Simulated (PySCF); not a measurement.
# C₆ coefficients of unlike pairs at UHF

Calculated with PySCF 2.14 from the dipole response of each species, C₆(A,B) = (3/π) ∫ α_A(iu) α_B(iu) du, in atomic units, from isotropic polarisabilities. For ions this is the dispersion term alone; charge-induced terms of lower order in 1/R come first.

```
species                configuration                                                                                              basis      relativity  α (bohr³)  C₆ (like pair)
 Rn(3+)  [Xe] 4f14 5d10 6s2 6p3 (4S)                                                                   aug-cc-pwCVTZ-DK3 (11s10p8d5f1g)   spin-free X2C      11.13           81.27
     Ir       [Xe] 4f14 5d7 6s2 (4F)  aug-cc-pVTZ-PP with one added diffuse shell each of s, p, d, f, g type with ECP60MDF (7s7p6d4f3g)  core potential      64.38           712.7
 Nb(2+)                [Kr] 4d3 (4F)                               def2-TZVPPD with the def2 core potential (28 electrons) (6s4p3d2f1g)  core potential      9.757           50.74
 Zn(2+)               [Ar] 3d10 (1S)                                                            aug-cc-pVDZ-PP with ECP10MDF (5s5p4d2f)  core potential      1.821           4.082
```

Task: Estimate C₆ for Nb(2+) with Ir.

Result: The integral gives 171.4. The combination rule 2 C_A C_B / (C_A α_B/α_A + C_B α_A/α_B) gives 163.3 and the geometric mean 190.2.

No spin-orbit coupling is included, so Rn(3+), close to jj coupling, stand for model states.

The other pairs:

```tsv
pair	C₆
Ir, Rn(3+)	210.8
Zn(2+), Rn(3+)	17.18
Zn(2+), Ir	39.63
Zn(2+), Nb(2+)	13.29
Nb(2+), Rn(3+)	64.05
```
